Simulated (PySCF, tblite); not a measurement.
Isomers of C8H12F2. Calculated harmonic vibrations of the isolated species, GFN2-xTB (tblite), most abundant isotopes, no scaling. Against measured fundamentals such values can be off by several per cent, at times by over 20. One conformer each.

Electronic energies: PBE0/pcSseg-1 single points on the GFN2-xTB geometries (PySCF, gas phase).

```json
{"SMILES": "CC(C)(C)C1=CC(F)(F)C1", "electronic energy, lowest = 0 (kJ/mol)": "40.1"}
{"SMILES": "C=C(C)[C@@H](C)[C@H]1[C@H](F)[C@@H]1F", "electronic energy, lowest = 0 (kJ/mol)": "128.8"}
{"SMILES": "C=C(C)C1C[C@@H](F)[C@H](F)C1", "electronic energy, lowest = 0 (kJ/mol)": "0.7"}
{"SMILES": "F[C@@H]1C[C@@H](C2CC2)C[C@@H]1F", "electronic energy, lowest = 0 (kJ/mol)": "23.8"}
{"SMILES": "F[C@@H]1CC[C@@](F)(C2CC2)C1", "electronic energy, lowest = 0 (kJ/mol)": "0.0"}
```

Question: How do GFN2-xTB zero-point energies change the relative energies?

Answer: 
```tsv
SMILES	ZPE (kJ/mol)	of it from modes above 1550 cm⁻¹	electronic (kJ/mol)	with ZPE, lowest = 0 (kJ/mol)	lowest mode (cm⁻¹)	rings
F[C@@H]1CC[C@@](F)(C2CC2)C1	482.4	218.1	0.0	2.8	32	2
C=C(C)C1C[C@@H](F)[C@H](F)C1	478.8	227.0	0.7	0.0	42	1
F[C@@H]1C[C@@H](C2CC2)C[C@@H]1F	483.4	217.3	23.8	27.6	26	2
CC(C)(C)C1=CC(F)(F)C1	473.6	228.8	40.1	34.1	27	1
C=C(C)[C@@H](C)[C@H]1[C@H](F)[C@@H]1F	471.9	228.8	128.8	121.1	38	1
```

The zero-point energies span 11.5 kJ/mol, from `C=C(C)[C@@H](C)[C@H]1[C@H](F)[C@@H]1F` to `F[C@@H]1C[C@@H](C2CC2)C[C@@H]1F`. With it `C=C(C)C1C[C@@H](F)[C@H](F)C1` becomes the lowest.

Question: And how do the electronic energies of GFN2-xTB itself compare?

Answer: `F[C@@H]1CC[C@@](F)(C2CC2)C1` 0.0; `C=C(C)C1C[C@@H](F)[C@H](F)C1` 15.2; `F[C@@H]1C[C@@H](C2CC2)C[C@@H]1F` 19.3; `CC(C)(C)C1=CC(F)(F)C1` 77.5; `C=C(C)[C@@H](C)[C@H]1[C@H](F)[C@@H]1F` 137.1 kJ/mol, lowest = 0. Against the energies above, taken from the same isomer `F[C@@H]1CC[C@@](F)(C2CC2)C1`, the largest difference is 37.4 kJ/mol.

Question: What do entropy and thermal enthalpy add at 298.15 K and 1 bar (rigid rotor, harmonic oscillator, one conformer each)?

Answer: 
| SMILES | point group | symmetry number | S (J/(mol K)) | H − H(0) (kJ/mol) | ZPE + H − H(0) − TS (kJ/mol) |
| --- | --- | --- | --- | --- | --- |
| F[C@@H]1CC[C@@](F)(C2CC2)C1 | C1 | 1 | 406.6 | 27.42 | 388.6 |
| C=C(C)C1C[C@@H](F)[C@H](F)C1 | C1 | 1 | 420.4 | 29.36 | 382.9 |
| F[C@@H]1C[C@@H](C2CC2)C[C@@H]1F | C1 | 1 | 412.1 | 27.58 | 388.1 |
| CC(C)(C)C1=CC(F)(F)C1 | Cs | 1 | 430.4 | 31.50 | 376.8 |
| C=C(C)[C@@H](C)[C@H]1[C@H](F)[C@@H]1F | C1 | 1 | 442.7 | 32.31 | 372.2 |

Wall-clock times with 22 atoms in the input: PBE0/pcSseg-1 NMR shielding in PySCF (5 runs), 49 s to 1.7 min each. They ran on one thread of Arm Neoverse N1 or Arm Neoverse V1. Each time covers all that its run computed. The hosts were shared with other jobs.
